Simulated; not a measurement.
All-electron atom: Ar3+ in [Ne] 3s2 3p3.

Calculated with a radial shooting solver on a logarithmic mesh with Libxc functionals: scalar-relativistic Kohn-Sham, PBE, spin-unpolarised, spherical densities, point nucleus.

Energy parts (hartree):
| part | energy |
|---|---|
| total | -526.02164 |
| kinetic | 528.87149 |
| electron-nucleus | -1230.07109 |
| Hartree | 204.59133 |
| exchange-correlation | -29.41337 |

Orbitals (lengths in bohr, moments of r in powers of bohr; r(max) is where P^2 peaks; r(90%) holds 90 % of the orbital's charge):
1s: occ. 2; eigenvalue (hartree) -116.5022; r(90%) 0.153; r(max) 0.05606
2s: occ. 2; eigenvalue (hartree) -12.68246; r(90%) 0.645; r(max) 0.3383
2p: occ. 6; eigenvalue (hartree) -10.22367; r(90%) 0.622; r(max) 0.2805
3s: occ. 2; eigenvalue (hartree) -2.41023; r(90%) 1.92; r(max) 1.133
3p: occ. 3; eigenvalue (hartree) -1.83522; r(90%) 2.12; r(max) 1.198

The highest occupied level is 3p at -49.939 eV. For comparison, the ionisation energy in NIST's Atomic Spectra Database is 59.6 eV (semi-empirical). In exact Kohn-Sham theory the highest level is minus the ionisation energy, but local and semilocal functionals leave it too shallow, through self-interaction and a potential that decays too fast; potentials with the right tail come closer.

Beside tabulated values, note that spin-unpolarised runs miss the spin-polarisation part of the exchange energy of open shells.

The calculation behind this needed 0.08 s on one thread (processor not recorded).
